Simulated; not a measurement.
Species: Tm4+. Configuration: [Kr] 4d10 4f11 5s1 5p6 5d1 (not the ground configuration).

Method: Dirac Kohn-Sham, LDA (Slater exchange, Perdew-Wang correlation), spin-unpolarised, spherical densities, finite nucleus; open shells fill j = l - 1/2 first; Fermi nuclear charge, rms radius 5.2256 fm; computed with a radial shooting solver on a logarithmic mesh with Libxc functionals.

Energy parts (hartree):
| part | energy |
|---|---|
| total | -13566.5924 |
| kinetic | 15015.0671 |
| electron-nucleus | -33494.4310 |
| Hartree | 5188.8830 |
| exchange-correlation | -276.1114 |

Orbitals (lengths in bohr, moments of r in powers of bohr; r(90%) holds 90 % of the orbital's charge):
orbital	occ.	eigenvalue (hartree)	r(90%)	<r>	small-component weight
1s1/2	2	-2175.922	0.0363	0.02003	6.68e-02
2s1/2	2	-368.7950	0.131	0.08436	1.49e-02
2p1/2	2	-351.7964	0.116	0.07010	1.50e-02
2p3/2	4	-315.8199	0.126	0.07749	1.37e-02
3s1/2	2	-84.61539	0.324	0.2208	4.83e-03
3p1/2	2	-77.10532	0.316	0.2104	4.78e-03
3p3/2	4	-69.51302	0.336	0.2243	4.42e-03
3d3/2	4	-56.63002	0.308	0.1974	4.30e-03
3d5/2	6	-54.96959	0.313	0.2017	4.20e-03
4s1/2	2	-18.42826	0.715	0.4972	1.57e-03
4p1/2	2	-15.40415	0.736	0.5050	1.49e-03
4p3/2	4	-13.67233	0.781	0.5368	1.35e-03
4d3/2	4	-8.67649	0.844	0.5615	1.17e-03
4d5/2	6	-8.35919	0.860	0.5726	1.13e-03
5s1/2	1	-3.84491	1.68	1.174	3.54e-04
5p1/2	2	-2.95846	1.87	1.288	2.94e-04
5p3/2	4	-2.69654	1.99	1.373	2.61e-04
4f5/2	6	-2.26574	1.17	0.6999	7.49e-04
4f7/2	5	-2.21558	1.19	0.7095	7.34e-04
5d3/2	1	-1.50038	2.66	1.791	1.52e-04
5d5/2	0	-1.47141	2.71	1.824	1.47e-04

The highest occupied level is 5d3/2 at -40.827 eV. The electron density at the nucleus is 9.454e+05 e/bohr^3. The density falls to 0.001 e/bohr^3 at r = 3.15 bohr.

Run on one thread of a shared host, so times are rough (Arm Neoverse N1): 0.21 s of CPU time, 0.21 s wall, 14 iterations on 2189 mesh points.
